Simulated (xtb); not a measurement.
xtb input (GFN2-xTB):

```bash
xtb mol.xyz --gfn 2 --sp --chrg 1 --uhf 1
```
mol.xyz:
```
2

Cu    -0.00000000    -0.00000000    -1.58419516
I      0.00000000     0.00000000     0.86682377
```

Output:

```
-----------------------------------------------------------
     |                   =====================                   |
     |                           x T B                           |
     |                   =====================                   |
     |                         S. Grimme                         |
     |          Mulliken Center for Theoretical Chemistry        |
     |                    University of Bonn                     |
      -----------------------------------------------------------

   xtb is free software: you can redistribute it and/or modify it under
   the terms of the GNU Lesser General Public License as published by
   the Free Software Foundation, either version 3 of the License, or
   (at your option) any later version.

   xtb is distributed in the hope that it will be useful,
   but WITHOUT ANY WARRANTY; without even the implied warranty of
   MERCHANTABILITY or FITNESS FOR A PARTICULAR PURPOSE.  See the
   GNU Lesser General Public License for more details.

   Cite this work as:
   * C. Bannwarth, E. Caldeweyher, S. Ehlert, A. Hansen, P. Pracht,
     J. Seibert, S. Spicher, S. Grimme, WIREs Comput. Mol. Sci., 2020, 11,
     e01493. DOI: 10.1002/wcms.1493

   for GFN2-xTB:
   * C. Bannwarth, S. Ehlert and S. Grimme., J. Chem. Theory Comput., 2019,
     15, 1652-1671. DOI: 10.1021/acs.jctc.8b01176
   for GFN1-xTB:
   * S. Grimme, C. Bannwarth, P. Shushkov, J. Chem. Theory Comput., 2017,
     13, 1989-2009. DOI: 10.1021/acs.jctc.7b00118
   for GFN0-xTB:
   * P. Pracht, E. Caldeweyher, S. Ehlert, S. Grimme, ChemRxiv, 2019, preprint.
     DOI: 10.26434/chemrxiv.8326202.v1
   for GFN-FF:
   * S. Spicher and S. Grimme, Angew. Chem. Int. Ed., 2020, 59, 15665-15673.
     DOI: 10.1002/anie.202004239

   for ALPB and GBSA implicit solvation:
   * S. Ehlert, M. Stahn, S. Spicher, S. Grimme, J. Chem. Theory Comput.,
     2021, 17, 4250-4261. DOI: 10.1021/acs.jctc.1c00471

   for ddCOSMO and CPCM-X implicit solvation:
   * M. Stahn, S. Ehlert, S. Grimme, J. Phys. Chem. A,
     2023, XX, XXXX-XXXX. DOI: 10.1021/acs.jpca.3c04382

   for DFT-D4:
   * E. Caldeweyher, C. Bannwarth and S. Grimme, J. Chem. Phys., 2017,
     147, 034112. DOI: 10.1063/1.4993215
   * E. Caldeweyher, S. Ehlert, A. Hansen, H. Neugebauer, S. Spicher,
     C. Bannwarth and S. Grimme, J. Chem. Phys., 2019, 150, 154122.
     DOI: 10.1063/1.5090222
   * E. Caldeweyher, J.-M. Mewes, S. Ehlert and S. Grimme, Phys. Chem. Chem. Phys.
     2020, 22, 8499-8512. DOI: 10.1039/D0CP00502A

   for sTDA-xTB:
   * S. Grimme and C. Bannwarth, J. Chem. Phys., 2016, 145, 054103.
     DOI: 10.1063/1.4959605

   in the mass-spec context:
   * V. Asgeirsson, C. Bauer and S. Grimme, Chem. Sci., 2017, 8, 4879.
[...]
         7        1.9999           -0.6771289             -18.4256
         8        1.5000           -0.6683056             -18.1855
         9        1.5000           -0.6683056             -18.1855 (HOMO)
        10                         -0.4277193             -11.6388 (LUMO)
        11                         -0.3040303              -8.2731
        12                         -0.3040303              -8.2731
        13                         -0.2650576              -7.2126
        14                         -0.2650576              -7.2126
       ...                                ...                  ...
        18                          0.6062675              16.4974
      -------------------------------------------------------------
                  HL-Gap            0.2405863 Eh            6.5467 eV
             Fermi-level           -0.6081590 Eh          -16.5488 eV

 SCC (total)                   0 d,  0 h,  0 min,  0.003 sec
 SCC setup                      ...        0 min,  0.000 sec (  1.932%)
 Dispersion                     ...        0 min,  0.000 sec (  0.430%)
 classical contributions        ...        0 min,  0.000 sec (  0.314%)
 integral evaluation            ...        0 min,  0.000 sec ( 10.265%)
 iterations                     ...        0 min,  0.003 sec ( 74.822%)
 molecular gradient             ...        0 min,  0.000 sec ( 10.469%)
 printout                       ...        0 min,  0.000 sec (  1.565%)

         :::::::::::::::::::::::::::::::::::::::::::::::::::::
         ::                     SUMMARY                     ::
         :::::::::::::::::::::::::::::::::::::::::::::::::::::
         :: total energy              -7.213756956092 Eh    ::
         :: gradient norm              0.006153298528 Eh/a0 ::
         :: HOMO-LUMO gap              6.546687298408 eV    ::
         ::.................................................::
         :: SCC energy                -7.219603521445 Eh    ::
         :: -> isotropic ES            0.127643411950 Eh    ::
         :: -> anisotropic ES         -0.000091954233 Eh    ::
         :: -> anisotropic XC         -0.005518181615 Eh    ::
         :: -> dispersion             -0.000808837202 Eh    ::
         :: repulsion energy           0.005846565353 Eh    ::
         :: add. restraining           0.000000000000 Eh    ::
         :: total charge               1.000000000002 e     ::
         :::::::::::::::::::::::::::::::::::::::::::::::::::::

           -------------------------------------------------
          |                Property Printout                |
           -------------------------------------------------

    * Orbital Energies and Occupations

         #    Occupation            Energy/Eh            Energy/eV
      -------------------------------------------------------------
         1        2.0000           -0.9944339             -27.0599
         2        2.0000           -0.7105032             -19.3338
         3        2.0000           -0.6875354             -18.7088
         4        2.0000           -0.6875354             -18.7088
         5        2.0000           -0.6802975             -18.5118
         6        2.0000           -0.6802975             -18.5118
         7        1.9999           -0.6771289             -18.4256
         8        1.5000           -0.6683056             -18.1855
         9        1.5000           -0.6683056             -18.1855 (HOMO)
        10                         -0.4277193             -11.6388 (LUMO)
        11                         -0.3040303              -8.2731
        12                         -0.3040303              -8.2731
        13                         -0.2650576              -7.2126
        14                         -0.2650576              -7.2126
        15                         -0.2612481              -7.1089
        16                         -0.2212391              -6.0202
        17                         -0.2212391              -6.0202
        18                          0.6062675              16.4974
      -------------------------------------------------------------
                  HL-Gap            0.2405863 Eh            6.5467 eV
             Fermi-level           -0.6081590 Eh          -16.5488 eV

     #   Z          covCN         q      C6AA      α(0)
     1  29 Cu       0.862     0.757   139.162    26.973
     2  53 I        0.862     0.243   354.469    32.502

 Mol. C6AA /au·bohr⁶  :        926.267944
 Mol. C8AA /au·bohr⁸  :      81490.131907
 Mol. α(0) /au        :         59.474607

Wiberg/Mayer (AO) data.
largest (>0.10) Wiberg bond orders for each atom

 ---------------------------------------------------------------------------
     #   Z sym  total        # sym  WBO       # sym  WBO       # sym  WBO
 ---------------------------------------------------------------------------
     1  29 Cu   0.860 --     2 I    0.860
     2  53 I    0.860 --     1 Cu   0.860
 ---------------------------------------------------------------------------

Topologies differ in total number of bonds
Writing topology from bond orders to xtbtopo.mol

molecular dipole:
                 x           y           z       tot (Debye)
 q only:        0.000       0.000      -1.868
   full:       -0.000       0.000      -3.137       7.975
molecular quadrupole (traceless):
                xx          xy          yy          xz          yz          zz
 q only:       -3.718       0.000      -3.718       0.000       0.000       7.437
  q+dip:       -4.937       0.000      -4.937      -0.000       0.000       9.874
   full:       -4.489       0.000      -4.489      -0.000       0.000       8.977

           -------------------------------------------------
          | TOTAL ENERGY               -7.213756956092 Eh   |
          | GRADIENT NORM               0.006153298528 Eh/α |
          | HOMO-LUMO GAP               6.546687298408 eV   |
           -------------------------------------------------

------------------------------------------------------------------------
------------------------------------------------------------------------
 total:
Note: The following floating-point exceptions are signalling: IEEE_DENORMAL
normal termination of xtb
 SCF:
```
